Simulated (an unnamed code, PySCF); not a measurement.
# One recipe, two programs

Each step was found twice, by two independent programs: unnamed code (Cholesky-factored integrals) and PySCF 2.14 (density fitting with its default auxiliary sets, JK sets also for MP2 and CCSD(T)), each with its own PBE0-D4/def2-TZVP structures. Gas-phase electronic energies, without zero-point energy, by CCSD(T) at an estimated basis limit (MP2 extrapolated from triple and quadruple zeta, plus CCSD(T) − MP2 in triple zeta); def2-TZVPP and QZVPP, frozen cores, on PBE0-D4/def2-TZVP structures. Extrapolation: Hartree–Fock as exp(−7.88 √X), correlation as X^−2.97. Barriers and step energies count from each program's own start structure, in kcal/mol.

| step | barrier, the unnamed code | barrier, PySCF | step energy, the unnamed code | step energy, PySCF |
| --- | --- | --- | --- | --- |
| GaH₂Cl ([Cl][GaH2]) → GaH + HCl | 57.23 | 57.00 | 43.98 | 43.98 |
| SiH₄ + HF → SiH₃F ([F][SiH3]) + H₂ | 35.55 | 35.38 | -24.40 | -24.25 |
| CH₃BClF ([CH3][B]([F])[Cl]) → CH₂BCl ([CH2][B][Cl]) + HF | 92.73 | 92.32 | 80.76 | 80.42 |
| CH₆BN ([CH3][BH][NH2]) → CH₃B ([BH][CH2]) + NH₃ (still joined by a long B–N bond) | 78.30 | 77.94 | 47.56 | 47.35 |
| BH₃S ([BH2][SH]) + HBr → BH₂Br ([BH2][Br]) + H₂S (still joined by a long B–S bond) | 14.36 | 14.20 | -6.17 | -6.14 |

(1) Where do the two programs differ most in the barrier, and how do such differences compare with 1 kcal/mol (0.043 eV)?

No T1 diagnostic of these runs exceeds 0.016. The restricted Hartree–Fock reference is unstable towards an unrestricted one at one or more of these structures. The filled d shells of Br, Ga are correlated in sets not built for that, so values that involve them are less sure.

Results:

(1) For CH₃BClF ([CH3][B]([F])[Cl]) → CH₂BCl ([CH2][B][Cl]) + HF, by 0.41 kcal/mol. All differences lie under 1 kcal/mol.

Labels in which every atom is bracketed show which atoms are joined, not bond orders.

Wall-clock times with 4 to 9 atoms in the input, where recorded: CCSD(T)/def2-TZVPP in the unnamed code (15 runs), 3.2 to 67 s each on 2 threads. They ran on various Arm Neoverse and Intel Xeon processors (where recorded). Some hosts were shared with other jobs. The unnamed code was a development build.
